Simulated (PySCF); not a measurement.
Isomers of C2H12GeOSi2. Theory: PBE0-D3(BJ)/def2-SVP geometry optimisation, gas phase (PySCF). One conformer each; no zero-point energy, no entropy. No frequencies were run at this level. Point groups hold within 0.08 Å.

**Question.** Rank from lowest to highest electronic energy at this level (kcal/mol).
A. `[CH3:1][O:2][Si@@H:3]([GeH3:4])[CH2:5][SiH3:6]` with C1–O2–Si3–Ge4 172°, O2–Si3–C5–Si6 -45°
B. `[CH3:1][CH2:2][O:3][Si@H:4]([SiH3:5])[GeH3:6]` with C1–C2–O3–Si4 -174°, C2–O3–Si4–Si5 -58°
C. `[CH3:1][CH2:2][O:3][GeH2:4][SiH2:5][SiH3:6]` with C1–C2–O3–Ge4 -179°, C2–O3–Ge4–Si5 -179°, O3–Ge4–Si5–Si6 -4°
D. `[CH3:1][CH2:2][O:3][SiH2:4][SiH2:5][GeH3:6]` with C1–C2–O3–Si4 -178°, C2–O3–Si4–Si5 -178°, O3–Si4–Si5–Ge6 -4°
E. `[CH3:1][Si@@H:2]([GeH3:3])[CH2:4][SiH2:5][OH:6]` with C1–Si2–C4–Si5 -49°, Si2–C4–Si5–O6 69°, C4–Si5–O6–H -68°
F. `[CH3:1][O:2][Si@@H:3]([SiH3:4])[GeH2:5][CH3:6]` with C1–O2–Si3–Si4 59°, O2–Si3–Ge5–C6 -51°
G. `[CH3:1][C@@H:2]([SiH3:3])[SiH2:4][O:5][GeH3:6]` with C1–C2–Si4–O5 -59°, C2–Si4–O5–Ge6 -86°

**Answer.** E (0.0), G (8.7), A (20.4), D (23.5), F (23.9), B (25.7), C (35.6).

As drawn, the lowest has an O–H bond, an Si–O bond and an Si–C bond, which the highest lacks; the highest has an Si–Si bond, which the lowest lacks. Neighbours under 2.5 kcal/mol apart (CCO[SiH2][SiH2][GeH3] and CO[Si@@H]([SiH3])[GeH2][CH3]; CO[Si@@H]([SiH3])[GeH2][CH3] and CCO[Si@H]([SiH3])[GeH3]) can change places with a better method, another conformer or zero-point energy.

```json
{"SMILES": "C[Si@@H]([GeH3])C[SiH2]O", "E (Eh)": "-2813.47069", "E rel (kcal/mol)": "0.0", "dipole (D)": "1.27", "point group": "C1", "A, B, C (MHz)": "2236, 699.5, 631.8"}
{"SMILES": "C[C@@H]([SiH3])[SiH2][O][GeH3]", "E (Eh)": "-2813.45685", "E rel (kcal/mol)": "8.7", "dipole (D)": "0.46", "point group": "C1", "A, B, C (MHz)": "2170, 754.5, 655.7"}
{"SMILES": "CO[Si@@H]([GeH3])C[SiH3]", "E (Eh)": "-2813.43823", "E rel (kcal/mol)": "20.4", "dipole (D)": "1.81", "point group": "C1", "A, B, C (MHz)": "1652, 870.0, 655.0"}
{"SMILES": "CCO[SiH2][SiH2][GeH3]", "E (Eh)": "-2813.43323", "E rel (kcal/mol)": "23.5", "dipole (D)": "1.32", "point group": "near Cs", "A, B, C (MHz)": "1735, 812.1, 568.6"}
{"SMILES": "CO[Si@@H]([SiH3])[GeH2][CH3]", "E (Eh)": "-2813.43264", "E rel (kcal/mol)": "23.9", "dipole (D)": "0.85", "point group": "C1", "A, B, C (MHz)": "1782, 868.6, 709.1"}
{"SMILES": "CCO[Si@H]([SiH3])[GeH3]", "E (Eh)": "-2813.42976", "E rel (kcal/mol)": "25.7", "dipole (D)": "1.11", "point group": "C1", "A, B, C (MHz)": "1559, 776.7, 550.3"}
{"SMILES": "CC[O][GeH2][SiH2][SiH3]", "E (Eh)": "-2813.41400", "E rel (kcal/mol)": "35.6", "dipole (D)": "1.05", "point group": "near Cs", "A, B, C (MHz)": "1583, 1034, 645.4"}
```

**Question.** How do the relative energies change in single points at B97-2/pcSseg-1 (no added dispersion term) on the same geometries?

**Answer.** 
```tsv
SMILES	PBE0-D3(BJ)/def2-SVP (kcal/mol)	B97-2/pcSseg-1 (kcal/mol)	shift
C[Si@@H]([GeH3])C[SiH2]O	0.0	0.0	0.0
C[C@@H]([SiH3])[SiH2][O][GeH3]	8.7	8.2	-0.5
CO[Si@@H]([GeH3])C[SiH3]	20.4	20.0	-0.4
CCO[SiH2][SiH2][GeH3]	23.5	22.4	-1.1
CO[Si@@H]([SiH3])[GeH2][CH3]	23.9	21.8	-2.1
CCO[Si@H]([SiH3])[GeH3]	25.7	24.0	-1.7
CC[O][GeH2][SiH2][SiH3]	35.6	34.2	-1.4
```

Each column counts from its own lowest isomer. The lowest isomer stays, but the order above it changes; the largest shift is 2.1 kcal/mol.

Wall time of the runs with 18 atoms in the input: B97-2/pcSseg-1 NMR shielding (7 runs), 28 to 59 s each; PBE0-D3(BJ)/def2-SVP geometry optimisation (7 runs), 2.4 to 10 min each. They ran on one thread of various Arm Neoverse processors (where recorded). This isn't a like-for-like benchmark. Some hosts were shared with other jobs, which can slow a run.
